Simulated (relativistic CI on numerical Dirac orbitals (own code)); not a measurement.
Radial Dirac CI calculation of Lr2+: levels, rates and radial parameters.

Command:

```sh
python run_levels.py task.json out
```

Input:

```
atom Lr  Z=103  charge=2  electrons=101
nucleus A=266  rms_radius_fm=5.9465
hamiltonian dirac-coulomb  breit=on  qed=on  c_scale=1
orbitals kli  potential=per-configuration
slater_scale 0.85
correlation p86
mixing on
configurations
  [Rn] 5f14 7s
  [Rn] 5f14 6d
  [Rn] 5f14 7p
  [Rn] 5f14 7d
  [Rn] 5f14 7f
  [Rn] 5f13 6d2
  [Rn] 5f14 8s
  [Rn] 5f13 7s2
  [Rn] 5f13 6d 7s
  [Rn] 5f14 8p
  [Rn] 5f12 6d2 7s
  [Rn] 5f14 6f
  [Rn] 5f13 6d 7p
  [Rn] 5f14 9s
  [Rn] 5f14 8d
  [Rn] 5f14 9p
  [Rn] 5f14 5g
  [Rn] 5f14 10s
  [Rn] 5f14 9d
  [Rn] 5f13 5g 7s
  [Rn] 5f13 7s 7p
  [Rn] 5f13 7p2
  [Rn] 5f13 6d 7d
  [Rn] 5f12 7s 7p2
  [Rn] 5f13 6d 6f
  [Rn] 5f12 6d 7s2
  [Rn] 5f13 6f 7p
  [Rn] 5f13 6d 7f
  [Rn] 5f13 5g 6d
  [Rn] 5f13 7s 8p
  [Rn] 5f12 7s2 8s
  [Rn] 5f13 6f 7s
  [Rn] 5f12 5g2 7s
  [Rn] 5f12 7s 7f2
  [Rn] 5f13 8s2
  [Rn] 5f12 7s2 7d
  [Rn] 5f13 7s 8s
  [Rn] 5f13 5g 7p
  [Rn] 5f13 7p 7f
end
```

Hardware: one thread of Neoverse-N1, on a shared host. Rates were computed among at most 200 levels.

How large is the problem, and how long does it take?

7139 determinants at the lowest M give 7139 levels; 404 SCF iterations in all; about 23 s of CPU and 0.39 GiB at the peak.
